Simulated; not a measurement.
Reaction (substitution at a C–N bond): `CNC[TeH]` + H–F → `FC[TeH]` + CH₃NH₂

Isolated molecules relaxed with PBE0-D4/def2-TZVP; ΔE leaves out vibrations. CCSD(T)/CBS is the MP2 limit (def2-TZVPP, def2-QZVPP) plus CCSD(T) − MP2 in def2-TZVPP, frozen cores. This one scheme is used for every species. DFT in def2-TZVPP. HSE06 is defined as in plane-wave codes. def2 core potentials past Kr. For Te outer-core shells are correlated without core-valence functions, which leaves a few kJ/mol of doubt a bond. Each species was taken in one conformer, which may not be the lowest.

`CNC[TeH]`:

```xyz
11

C     0.077    0.622    1.521
N    -0.152    0.724    0.094
C    -0.220   -0.555   -0.554
Te   -0.725   -0.262   -2.632
H     0.157    1.623    1.949
H     0.983    0.055    1.790
H    -0.777    0.127    1.992
H     0.553    1.301   -0.347
H    -1.016   -1.147   -0.101
H     0.705   -1.149   -0.536
H     0.415   -1.338   -3.175
```

H–F:

Z-matrix (Å, degrees):
```
F
H 1 0.920
```

`FC[TeH]`:

```xyz
6

F    -0.817    1.279    0.559
C     0.026    0.551   -0.237
Te   -0.485   -1.530   -0.322
H     1.043    0.640    0.144
H    -0.034    0.925   -1.260
H     0.267   -1.866    1.116
```

CH₃NH₂:

Z-matrix (Å, degrees):
```
C
N 1 1.453
H 1 1.092 2 109.4
H 1 1.100 2 115.4 3 -121.6
H 1 1.092 2 109.4 3 116.8
H 2 1.012 1 110.6 3 62.6
H 2 1.012 1 110.6 3 -179.3
```

```tsv
level	ΔE (kJ/mol)	difference from CCSD(T)/CBS
r2SCAN-D4	21.6	-15.7
HSE06-D4	29.3	-8.0
ωB97X-V	23.0	-14.3
r2SCAN0	24.9	-12.4
BHLYP	17.1	-20.2
CCSD(T)/def2-SVP	33.0	-4.3
CCSD/def2-TZVPP	32.6	-4.7
HF/def2-QZVPP	12.9	-24.4
HF/CBS(def2)	12.8	-24.5
CCSD/CBS(def2)	34.8	-2.5
CCSD(T)/CBS	37.3	0
```

Question: What do rigid-rotor, harmonic-oscillator terms from PBE0-D4/def2-TZVP frequencies (298.15 K, 1 bar) make of the CCSD(T)/CBS value? (Best estimate.)

Answer: Computed: ΔZPE = +5.0 kJ/mol, ΔH = +39.6 kJ/mol, ΔS = 19 J/(mol·K), ΔG = +33.9 kJ/mol.

Largest T1 diagnostic among the species: 0.011.

From PBE to PBE0 (25 % exact exchange), in def2-TZVPP and without D4, ΔE moves by +5.4 kJ/mol. At CCSD(T), def2-SVP lies −4.3 kJ/mol from the extrapolated value and def2-TZVPP −2.2 kJ/mol.

CCSD(T)/CBS has its own doubt, a few kJ/mol and more with outer-core shells, so smaller differences from it don't rank the levels.

Wall-clock times of runs on species here (2 to 11 atoms): CCSD(T)/def2-QZVPP single point, 0.75 s on 2 threads; PBE0-D4/def2-TZVPP single point (4 runs), 0.15 to 2.8 s each on 2 to 4 threads; r2SCAN-D4/def2-TZVPP single point (4 runs), 0.5 to 4.9 s each on 2 to 4 threads; PBE0-D4/def2-TZVP relaxation (4 runs), 0.76 to 39 s each on 2 to 4 threads; MP2/def2-QZVPP single point (3 runs), 4.9 to 22 s each on 2 to 4 threads; PBE0-D4/def2-TZVP vibrational analysis (4 runs), 1.2 s to 2.3 min each on 2 to 4 threads. The processor was Intel Xeon Platinum 8488C (where recorded). Some hosts were shared, and the program was a development build.
